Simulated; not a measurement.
A set of 12 reactions (group exchange), with CCSD(T)/CBS values in kJ/mol:

```json
{"reaction": "`F[Si](Cl)(Cl)Cl` + `C=C[SiH2]Cl` → `Cl[SiH2]/C=C\\[Si](Cl)(Cl)Cl` + H–F", "ΔE": "137.3"}
{"reaction": "`ClC[SiH2][SbH2]` + `CSS` → `S[SiH2]CCl` + `C[S][SbH2]`", "ΔE": "-94.3"}
{"reaction": "`OBC[SiH3]` + `[CH2]1[S][GeH2]1` → `[SiH3][GeH]1[CH2][S]1` + `CBO`", "ΔE": "-23.3"}
{"reaction": "`ClBB[SeH]` + `FC1C=N1` → `BBCl` + `FC1([SeH])C=N1`", "ΔE": "149.4"}
{"reaction": "`[SiH3]B[SiH2]Cl` + `C=C(F)NC` → `C=C(F)B[SiH3]` + `CN[SiH2]Cl`", "ΔE": "-132.1"}
{"reaction": "`C[S][AlH][GeH3]` + `F[SiH3]` → `F[SiH2][AlH][GeH3]` + CH₃SH", "ΔE": "126.8"}
{"reaction": "`CO[SiH]1C=N1` + `CBr` → `Br[SiH]1C=N1` + `COC`", "ΔE": "25.9"}
{"reaction": "`C[CH2][Sn][CH3]` + `CCC(C)Br` → `[CH3][Sn][Br]` + `CCC(C)CC`", "ΔE": "-186.6"}
{"reaction": "`C[SiH](O)[SiH2]O` + `C=C[SiH2]O` → `C=C[SiH](O)[SiH2]O` + `C[SiH2]O`", "ΔE": "3.0"}
{"reaction": "`N[SiH2]N` + `NCO[SiH3]` → `N[SiH2]O[SiH3]` + `NCN`", "ΔE": "-62.8"}
{"reaction": "`F[SiH2]N[SiH2][SiH3]` + `C=C(F)S` → `F/C(S)=C\\[SiH3]` + `F[SiH2]N[SiH3]`", "ΔE": "-14.2"}
{"reaction": "`F[SiH2][SeH]` + `C1=NCC1` → `[SeH]C1CC=N1` + `F[SiH3]`", "ΔE": "104.9"}
```

Computed with an electronic-structure code on PBE0-D4/def2-TZVP structures; ΔE is electronic, products minus reactants. CCSD(T)/CBS adds triple-zeta CCSD(T) − MP2 to the extrapolated MP2 energy (def2 sets, frozen cores). This one scheme is used for every species. Double bonds are as drawn, so ΔE can hold a change between cis and trans. DFT in def2-TZVPP. B3LYP here is the variant with VWN-RPA as its local correlation; programs differ in this. Elements past krypton have def2 core potentials. For Br, Ge, Sb, Se, Sn outer-core shells are correlated without core-valence functions, which leaves a few kJ/mol of doubt a bond. Scalar relativity is left out up to krypton. One conformer a species, not always the lowest.

(1) Give the mean, mean absolute and largest difference (level minus CCSD(T)/CBS, kJ/mol) for: PBE-D4, r2SCAN-D4, PBE0-D4, B3LYP-D4, ωB97X-V, ωB97M-V, B2PLYP, PBE, B3LYP, HF/def2-TZVPP, MP2/def2-TZVPP, SCS-MP2/def2-TZVPP, SCS-MP2/def2-QZVPP, HF/CBS(def2). (An estimate is asked.)

The largest T1 diagnostic in the set is 0.014, for `ClBB[SeH]` (customary mark 0.02).

CCSD(T)/CBS is a level of theory with its own doubt, and the functionals carry their triple-zeta basis error, so these figures describe this set and don't rank the functionals.

## Answers

(1) The program gave:
```json
{"level": "PBE-D4", "mean": "1.4", "mean absolute": "8.7", "largest": "20.0"}
{"level": "r2SCAN-D4", "mean": "2.2", "mean absolute": "4.7", "largest": "13.2"}
{"level": "PBE0-D4", "mean": "1.1", "mean absolute": "6.9", "largest": "18.4"}
{"level": "B3LYP-D4", "mean": "-0.3", "mean absolute": "2.8", "largest": "-6.3"}
{"level": "ωB97X-V", "mean": "0.8", "mean absolute": "4.4", "largest": "11.3"}
{"level": "ωB97M-V", "mean": "0.8", "mean absolute": "3.3", "largest": "-6.9"}
{"level": "B2PLYP", "mean": "1.0", "mean absolute": "2.7", "largest": "15.8"}
{"level": "PBE", "mean": "2.6", "mean absolute": "8.4", "largest": "20.8"}
{"level": "B3LYP", "mean": "1.7", "mean absolute": "5.3", "largest": "23.9"}
{"level": "HF/def2-TZVPP", "mean": "0.8", "mean absolute": "9.8", "largest": "42.1"}
{"level": "MP2/def2-TZVPP", "mean": "-0.5", "mean absolute": "4.2", "largest": "11.3"}
{"level": "SCS-MP2/def2-TZVPP", "mean": "-0.7", "mean absolute": "5.0", "largest": "-9.2"}
{"level": "SCS-MP2/def2-QZVPP", "mean": "-1.0", "mean absolute": "4.7", "largest": "-8.7"}
{"level": "HF/CBS(def2)", "mean": "0.6", "mean absolute": "10.6", "largest": "45.4"}
```

Wall-clock times of runs on species here (2 to 20 atoms): PBE-D4/def2-TZVPP single point (47 runs), 0.2 to 6.5 s each on 2 to 4 threads, plus one NVIDIA H100 GPU for 4 of the runs; B3LYP-D4/def2-TZVPP single point (47 runs), 0.25 to 11 s each on 2 to 4 threads, plus one NVIDIA H100 GPU for 4 of the runs; wB97X-V/def2-TZVPP single point (47 runs), 0.4 to 16 s each on 2 to 4 threads, plus one NVIDIA H100 GPU for 4 of the runs; CCSD(T)/def2-QZVPP single point (6 runs), 0.75 to 14 s each on 2 to 4 threads, plus one NVIDIA H100 GPU for 3 of the runs; PBE0-D4/def2-TZVP relaxation (47 runs), 0.76 s to 3.3 min each on 2 to 4 threads, plus one NVIDIA H100 GPU for 5 of the runs; PBE0-D4/def2-TZVP vibrational analysis (37 runs), 1.2 s to 5.2 min each on 2 to 4 threads, plus one NVIDIA H100 GPU for 2 of the runs. They ran on various AMD EPYC, Arm Neoverse and Intel Xeon processors (where recorded). Some hosts and some GPUs were shared with other jobs. The program was a development build.
